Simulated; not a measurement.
Reactions of `CO[SiH](Cl)I`.

Isolated molecules relaxed with PBE0-D4/def2-TZVP; ΔE leaves out vibrations. CCSD(T)/CBS adds triple-zeta CCSD(T) − MP2 to the extrapolated MP2 energy (def2 sets, frozen cores). This one scheme is used for every species. DFT in def2-TZVPP. def2 core potentials past Kr. For I outer-core shells are correlated without core-valence functions, which leaves a few kJ/mol of doubt a bond. One conformer a species, not always the lowest.

```
                                      reaction  PBE-D4 (eV)  HF/CBS(def2) (eV)  CCSD/CBS(def2) (eV)  MP2/CBS(def2) (eV)  CCSD(T)/CBS(def2) (eV)
    `CO[SiH](Cl)I` + NH₃ → `CO[SiH](N)Cl` + HI         0.22               0.03                 0.16                0.28                    0.19
 `CO[SiH](Cl)I` + CH₃SH → `CO[SiH](Cl)SC` + HI         0.17               0.27                 0.23                0.26                    0.22
       `CO[SiH](Cl)I` + H₂ → `CO[SiH2]Cl` + HI         0.70               0.39                 0.64                0.85                    0.69
`CO[SiH](Cl)I` + CH₃NH₂ → `CN[SiH](Cl)OC` + HI         0.16               0.03                 0.11                0.21                    0.13
```

Largest T1 diagnostic: 0.011, for `CO[SiH](Cl)SC`.

Wall times of runs on species here: PBE0-D4/def2-TZVP relaxation (10 runs), 0.15 to 96 s each. They ran on 2 to 4 threads of various AMD EPYC, Arm Neoverse and Intel Xeon processors (where recorded), plus one NVIDIA H100 GPU for 2 of the runs. Some shared hosts and GPUs; development build.
